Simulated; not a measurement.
A set of 12 reactions (redistribution), with CCSD(T)/CBS values in kJ/mol:

```csv
reaction,ΔE
`F[SiH2][InH2]` + `[SeH]C1BO1` → `[InH2][CH]1BO1` + `F[SiH2][SeH]`,-75.0
`C[SiH2][Al]1[CH2][SiH2]1` + `[SiH3]C[SiH2]Cl` → `[SiH3][Al]1[CH2][SiH2]1` + `C[SiH2]C[SiH2]Cl`,-7.1
`CB(C)[SiH2]Cl` + `[GaH3]` → `CB[SiH2]Cl` + `[CH3][GaH2]`,17.0
`O[Si]([SiH3])(Cl)Cl` + `BN([SiH3])C=C` → `C=C[Si](O)(Cl)Cl` + `BN([SiH3])[SiH3]`,-97.0
`NB(Cl)CF` + `S[SiH2][SnH3]` → `NB(S)Cl` + `FC[SiH2][SnH3]`,12.6
`O[SiH](O)[AlH2]` + `CC[SiH3]` → `O[SiH2][AlH2]` + `CC[SiH2]O`,6.7
`N[Si](O)(Cl)Cl` + `C=C[Si](O)(Cl)Cl` → `O[Si](Cl)(Cl)Cl` + `C=C[Si](N)(O)Cl`,16.2
`O=CC(F)[TeH]` + `O=C(S)BF` → `O=C(S)[TeH]` + `O=CC(F)BF`,-27.6
`O[SiH2][SeH]` + `[OH][Hf]([OH])([F])[Cl]` → `[OH][Hf]([F])([Cl])[SeH]` + `O[SiH2]O`,-12.5
`[AlH2][CH2][SiH2][SeH]` + `N/C(O)=N\[SiH3]` → `N/C(O)=[N]\[AlH2]` + `[SiH3]C[SiH2][SeH]`,-0.9
`N=C=C[SiH2][GeH3]` + `F[SiH](F)S` → `N=C=C[SiH3]` + `F[SiH](F)[S][GeH3]`,-36.1
`[Br][Sn][Br]` + `COBCl` → `C[O][Sn][Br]` + `ClBBr`,134.2
```

Isolated molecules relaxed with PBE0-D4/def2-TZVP; ΔE leaves out vibrations. CCSD(T)/CBS adds triple-zeta CCSD(T) − MP2 to the extrapolated MP2 energy (def2 sets, frozen cores). This one scheme is used for every species. Double bonds are as drawn, so ΔE can hold a change between cis and trans. Functionals use def2-TZVPP. B3LYP here is the variant with VWN-RPA as its local correlation; programs differ in this. Elements past krypton have def2 core potentials. For Br, Ga, Ge, Hf, In, Se, Sn, Te outer-core shells are correlated without core-valence functions, which leaves a few kJ/mol of doubt a bond. Scalar relativity is left out up to krypton. Each species was taken in one conformer, which may not be the lowest. Close contacts that the SMILES don't draw, and that count in the energies: Se···Al 2.70 Å in `[AlH2][CH2][SiH2][SeH]`.

Give the mean, mean absolute and largest difference (level minus CCSD(T)/CBS, kJ/mol) for: PBE-D4, r2SCAN-D4, B3LYP-D4, ωB97X-V, ωB97M-V, B2PLYP, r2SCAN, PBE0, B3LYP, MP2/def2-TZVPP, CCSD(T)/def2-TZVPP, HF/def2-QZVPP, HF/CBS(def2), MP2/CBS(def2). (Estimate.)

Computed: 
| level | mean | mean absolute | largest |
| --- | --- | --- | --- |
| PBE-D4 | 6.5 | 7.4 | 31.2 |
| r2SCAN-D4 | 2.8 | 3.9 | 11.8 |
| B3LYP-D4 | 2.5 | 4.7 | 11.1 |
| ωB97X-V | 2.1 | 3.2 | 7.9 |
| ωB97M-V | 1.4 | 2.6 | 7.3 |
| B2PLYP | 0.3 | 2.8 | -7.9 |
| r2SCAN | 2.8 | 3.9 | 12.0 |
| PBE0 | 5.3 | 5.9 | 21.2 |
| B3LYP | 2.5 | 5.1 | 13.4 |
| MP2/def2-TZVPP | -2.5 | 2.7 | -7.0 |
| CCSD(T)/def2-TZVPP | -0.2 | 1.3 | 4.2 |
| HF/def2-QZVPP | -1.5 | 9.2 | 32.9 |
| HF/CBS(def2) | -1.5 | 9.2 | 32.9 |
| MP2/CBS(def2) | -2.2 | 2.4 | -7.2 |

The largest T1 diagnostic in the set is 0.017, for `O=C(S)BF` (customary mark 0.02).

CCSD(T)/CBS is a level of theory with its own doubt, and the functionals carry their triple-zeta basis error, so these figures describe this set and don't rank the functionals.

Wall-clock times of runs on species here (3 to 14 atoms): PBE-D4/def2-TZVPP single point (47 runs), 0.8 to 11 s each on 2 to 4 threads, plus one NVIDIA H100 GPU for 4 of the runs; r2SCAN-D4/def2-TZVPP single point (47 runs), 1.3 to 9.5 s each on 2 to 4 threads, plus one NVIDIA H100 GPU for 4 of the runs; wB97X-V/def2-TZVPP single point (47 runs), 2 to 16 s each on 2 to 4 threads, plus one NVIDIA H100 GPU for 4 of the runs; MP2/def2-QZVPP single point (43 runs), 4.1 to 49 s each on 2 to 4 threads, plus one NVIDIA H100 GPU for 5 of the runs; PBE0-D4/def2-TZVP relaxation (47 runs), 2.3 s to 1.9 min each on 2 to 4 threads, plus one NVIDIA H100 GPU for 6 of the runs; PBE0-D4/def2-TZVP vibrational analysis (35 runs), 14 s to 4.2 min each on 2 to 4 threads, plus one NVIDIA H100 GPU for 2 of the runs. They ran on various AMD EPYC, Arm Neoverse and Intel Xeon processors (where recorded). Some hosts and some GPUs were shared, and the program was a development build.
